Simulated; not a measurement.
Reactions of C₂H₇AlBF (`FBC[CH2][AlH2]`).

Gas-phase electronic energies from the program, PBE0-D4/def2-TZVP geometries. CBS: MP2 limit from def2 TZ/QZ plus the TZ coupled-cluster correction, frozen cores. This one scheme is used for every species. def2 core potentials past Kr. For Ge, In outer-core shells are correlated without core-valence functions, which leaves a few kJ/mol of doubt a bond. Scalar relativity is left out up to krypton. Each species was taken in one conformer, which may not be the lowest. Close contacts that the SMILES don't draw, and that count in the energies: Al···S 2.51 Å in `N=CS[CH2][AlH2]`.

**Question.** Order these by ΔE at CCSD(T)/CBS, lowest first. (An estimate is asked.)
A. `FBC[CH2][AlH2]` + `OBO` → `OBOBF` + `C[CH2][AlH2]`
B. `FBC[CH2][AlH2]` + `FCS` → `FBSCF` + `C[CH2][AlH2]`
C. `FBC[CH2][AlH2]` + NH₃ → `NCBF` + `[CH3][AlH2]`
D. `FBC[CH2][AlH2]` + `N=CS` → `N=CS[CH2][AlH2]` + `CBF`
E. `FBC[CH2][AlH2]` + `C[NH][GeH3]` → `C[N]([GeH3])BF` + `C[CH2][AlH2]`
F. `FBC[CH2][AlH2]` + `[OH][InH2]` → `FB[O][InH2]` + `C[CH2][AlH2]`
G. `FBC[CH2][AlH2]` + `N=C=O` → `O=C=NBF` + `C[CH2][AlH2]`

**Answer.** F (-168.5 kJ/mol), E (-140.2 kJ/mol), A (-117.4 kJ/mol), G (-107.9 kJ/mol), B (-71.4 kJ/mol), D (-37.5 kJ/mol), C (+26.8 kJ/mol).

Largest T1 diagnostic: 0.018, for `N=C=O`.

Wall times of runs on species here (4 to 12 atoms): PBE0-D4/def2-TZVP relaxation (18 runs), 2.4 to 68 s each; PBE0-D4/def2-TZVP vibrational analysis (14 runs), 7.5 s to 3.1 min each. They ran on 2 to 4 threads of various AMD EPYC, Arm Neoverse and Intel Xeon processors (where recorded). Some hosts were shared, so the times are rough. The program was a development build.
